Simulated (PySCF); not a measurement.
Spectrum to structure. Method: TDDFT PBE0/def2-SVPD, vertical, gas phase, core orbitals frozen in the response in PySCF. Geometries: GFN2-xTB, one conformer each.

```csv
state,E (eV),f
S1,4.51,0.0021
S2,6.31,0.458
S3,6.65,0.0066
S4,7.21,0.010
S5,7.27,0.045
S6,7.30,0.0063
```

Orbital energies (eV): HOMO-3 -10.35, HOMO-2 -10.08, HOMO-1 -8.02, HOMO -7.70, LUMO -1.51, LUMO+1 0.41, LUMO+2 0.58.

Question: Which structure fits?
A. `CCCN([SiH3])[SiH3]`
B. `C(CF)(C)CF`
C. `[H]/N=C\C(=C\F)CF`
D. `N#CC1=CC=CS1`

Answer: C. Its S1, at 4.51 eV, is the lowest among the candidates; the nearest of the others has S1 at 5.13 eV. S1 is HOMO→LUMO (96%). Löwdin shares by element: HOMO nitrogen 62%, carbon 21% or more, hydrogen 8% or more; LUMO carbon 60% or more, nitrogen 21% (atoms not listed hold the other 19%). At the same level the other candidates give, for their lowest levels:
- `CC(CF)CF`: 8.66 eV (f 0.037); 8.76 eV (f 0.014); 9.15 eV (f 0.010); 9.22 eV (f 0.008); 9.29 eV (f 0.003); T1 8.42 eV; HOMO -9.20, LUMO 0.64 eV
- `CCCN([SiH3])[SiH3]`: 5.70 eV (f 0.001); 6.25 eV (f 0.001); 6.50 eV (f 0.027); 6.84 eV (f 0.010); 6.91 eV (f 0.002); T1 5.43 eV; HOMO -6.84, LUMO 0.18 eV
- `N#Cc1cccs1`: 5.13 eV (f 0.209); 5.53 eV (f 0.094); 5.79 eV (f 0.000); 6.31 eV (f 0.000); 6.33 eV (f 0.000); T1 3.31 eV; HOMO -7.55, LUMO -1.86 eV

Shape of the structure used: `[H]/[N:1]=[CH:2]\[C:3](=[CH:4]\[F:5])[CH2:6][F:7]`: N1–C2–C3–C4 180°, C2–C3–C6–F7 54°.
Triplets come from the Tamm–Dancoff approximation.

Without π bonds the low states may be Rydberg-like; a valence basis with one diffuse set may place them up to an eV too high.

Cost: 4 timed runs behind this (TDDFT PBE0/def2-SVPD; inputs of 10 to 19 atoms) took 15 to 36 s of wall time each, on one thread of Arm Neoverse V2 or Intel Xeon Platinum 8488C (where recorded). Some hosts were shared, so the times are rough.
